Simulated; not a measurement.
A made-up structure of C₂H₆B₂, closed shell:

| atom | x (Å) | y (Å) | z (Å) |
| --- | --- | --- | --- |
| B1 | -0.0280 | 1.7822 | 0.0115 |
| B2 | -0.1245 | 0.3819 | 0.8639 |
| C3 | -0.0336 | -1.0813 | 0.3791 |
| C4 | 0.1448 | -1.3995 | -0.9081 |
| H5 | -1.0022 | 2.3384 | -0.4181 |
| H6 | 1.0086 | 2.3708 | -0.1361 |
| H7 | -0.4198 | -1.1394 | 1.3645 |
| H8 | -0.1154 | -1.9044 | 1.0872 |
| H9 | 0.2080 | -2.4280 | -1.2543 |
| H10 | 0.2349 | -0.6328 | -1.6729 |

It is relaxed with PBE-D4/def2-SVP and then PBE0-D4/def2-TZVP. Atoms count as bonded within 1.22 times the sum of their covalent radii (H–H: 0.88 Å). The end point is not checked to be a true minimum.

Task: Does its bonding change? (Judge from chemistry; the calculation decides.)

Result: The calculation gives: Yes. Formed: B2–H7; broken: C3–H7, H7–H8.

Where it ends: The first stage lowers the energy by 5.65 eV in 19 steps. It ends as C₂H₆B₂ ([BH2][BH][CH][CH2]):
```xyz
10
angstrom
B -0.1168 1.6032 0.0702
B -0.2170 0.1397 0.8090
C 0.0241 -1.2746 0.2379
C 0.2386 -1.4929 -1.0645
H -1.0614 2.1322 -0.4500
H 0.8885 2.2601 0.1026
H -0.5296 0.2289 1.9753
H -0.0060 -2.1463 0.8897
H 0.3767 -2.4893 -1.4768
H 0.2758 -0.6731 -1.7767
```

Labels in which every atom is bracketed show which atoms are joined, not bond orders.

For scale, one of the runs: PBE0-D4/def2-TZVP relaxation, 160 basis functions, launched by `dft run in.yaml --threads 2 --pin off --events-out ev --progress --plain --max-ram 4352MiB`. Hardware: 2 CPU threads of an Intel Xeon 6975P-C, shared host. Wall time about 18 s.
